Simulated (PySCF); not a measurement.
Series: adamantane-like sesquioxide and sesquichalcogenide cages. Gas-phase values, no solvent. Each species was relaxed from one start; no search for lower structures was made at this level. Multiplicities of some members were assumed. In the def2 sets, heavy atoms carry core potentials.

Level of theory: PBE-D3(BJ)/def2-SVP // B3LYP-D3(BJ)/def2-SVP run with PySCF 2.14.0. All candidates: neutral, multiplicity 1. 

```
Item             Result
-------------  --------
HOMO           -6.30 eV
HOMO–LUMO gap   4.03 eV
dipole moment    0.00 D
```

Problem. Name which member has these values.
(A) Al4O6
(B) In4O6
(C) Sb4O6
(D) Ga4O6

Solution. C, Sb4O6. The others give Al4O6: -6.27 eV, 2.47 eV, 0.00 D; Ga4O6: -6.54 eV, 1.38 eV, 0.00 D; In4O6: -6.07 eV, 0.74 eV, 0.00 D
